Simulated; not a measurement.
Start from `FB1OCO1` and change one atom or group to get `NB1OCO1`.

PBE0-D4/def2-TZVP geometries, multiplicity 1. Each molecule was computed in one conformer, which needn't be the lowest.

| property | `FB1OCO1` |
| --- | --- |
| HOMO–LUMO gap (PBE0/def2-TZVPP) / eV | 10.50 |
| HOMO–LUMO gap (ωB97M-V/def2-TZVPP) / eV | 14.11 |
| LUMO energy (PBE/def2-TZVPP) / eV | 0.11 |
| LUMO energy (ωB97M-V/def2-TZVPP) / eV | 2.11 |
| HOMO–LUMO gap (B3LYP/def2-TZVPP) / eV | 9.91 |
| LUMO energy (B3LYP/def2-TZVPP) / eV | 0.53 |

What does the change do to each property? (Estimate.)

The program gave:
```json
{"property": "HOMO–LUMO gap (PBE0/def2-TZVPP) / eV", "`NB1OCO1`": "8.65", "shift": "-1.85"}
{"property": "HOMO–LUMO gap (ωB97M-V/def2-TZVPP) / eV", "`NB1OCO1`": "12.27", "shift": "-1.84"}
{"property": "LUMO energy (PBE/def2-TZVPP) / eV", "`NB1OCO1`": "0.13", "shift": "0.02"}
{"property": "LUMO energy (ωB97M-V/def2-TZVPP) / eV", "`NB1OCO1`": "2.18", "shift": "0.07"}
{"property": "HOMO–LUMO gap (B3LYP/def2-TZVPP) / eV", "`NB1OCO1`": "8.05", "shift": "-1.86"}
{"property": "LUMO energy (B3LYP/def2-TZVPP) / eV", "`NB1OCO1`": "0.55", "shift": "0.02"}
```

The zero-point energy changes by 62.4 kJ/mol with +6 modes.

B3LYP here is the variant with VWN-RPA as its local correlation; programs differ in this.

Positive LUMOs are unbound, so they and the gaps depend on the basis.

Wall times of runs on species here (7 to 9 atoms): PBE0-D4/def2-TZVPP single point (2 runs), 2.5 to 2.6 s each; B97M-V/def2-TZVPP single point (2 runs), 8.5 s each; PBE0-D4/def2-TZVP relaxation (2 runs), 18 to 19 s each; PBE0-D4/def2-TZVP vibrational analysis (2 runs), 90 s to 1.8 min each. They ran on 2 threads of Arm Neoverse V1 or Arm Neoverse V2. The hosts were shared, so the times are rough. The program was a development build.
